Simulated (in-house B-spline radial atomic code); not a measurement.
Whole-atom quantities along the 86-electron series, configuration [Xe] 4f14 5d10 6s2 6p6. Breit and QED terms are first order and not part of the total energy; the density at the nucleus is averaged over the nuclear charge. Computed with an all-electron radial atomic-structure program (B-spline basis): Dirac-Hartree-Fock, average of the configuration, finite nuclei.

```csv
ion,Z,E/Z² (Eh),Σ<r²> (bohr²),n(0)/Z³ (bohr⁻³),Lamb diamagnetic shielding (ppm),repulsion over attraction,Breit energy (eV),self-energy (eV),vacuum polarisation (eV),Dirac less non-relativistic energy (Eh)
Rn,86,-3.1912,76.494,5.2741,12411.8,0.14269,780.41,693.17,-148.97,-1735.1
Fr+,87,?,?,?,?,?,?,?,?,?
Ra2+,88,-3.2318,58.069,5.7758,12898.6,0.14042,847.68,762.83,-169.06,-1933.55
Ac3+,89,-3.2523,52.285,6.0861,13146.9,0.13921,883.01,800.03,-180.17,-2040.03
Th4+,90,?,?,?,?,?,?,?,?,?
Pa5+,91,-3.2931,43.786,6.6889,13653,0.13671,957.1,879.5,-204.4,-2267.67
U6+,92,-3.3136,40.515,6.9208,13910.7,0.13543,995.88,921.94,-217.43,-2388.82
```

**Question.** Fill in the row of Fr+.

**Answer.** E/Z² (Eh): -3.2115; Σ<r²> (bohr²): 65.645; n(0)/Z³ (bohr⁻³): 5.5232; Lamb diamagnetic shielding (ppm): 12653.8; repulsion over attraction: 0.14158; Breit energy (eV): 813.51; self-energy (eV): 727.24; vacuum polarisation (eV): -158.71; Dirac less non-relativistic energy (Eh): -1832.08.

**Question.** Fill in the row of Th4+.

**Answer.** E/Z² (Eh): -3.2726; Σ<r²> (bohr²): 47.64; n(0)/Z³ (bohr⁻³): 6.3189; Lamb diamagnetic shielding (ppm): 13397.6; repulsion over attraction: 0.13798; Breit energy (eV): 919.42; self-energy (eV): 838.87; vacuum polarisation (eV): -191.75; Dirac less non-relativistic energy (Eh): -2150.9.

**Question.** With what power of Z does the column «Σ<r²> (bohr²)» change over this range?

**Answer.** A fit of the logarithm of its size against log Z from Z = 86 to 92 has slope -9.27. Unscreened non-relativistic hydrogenic orbitals would give -2.

Run times: 14 timed runs behind this took 0.09 to 2.1 s of wall time each (median 0.74 s), on one thread (processor not recorded).
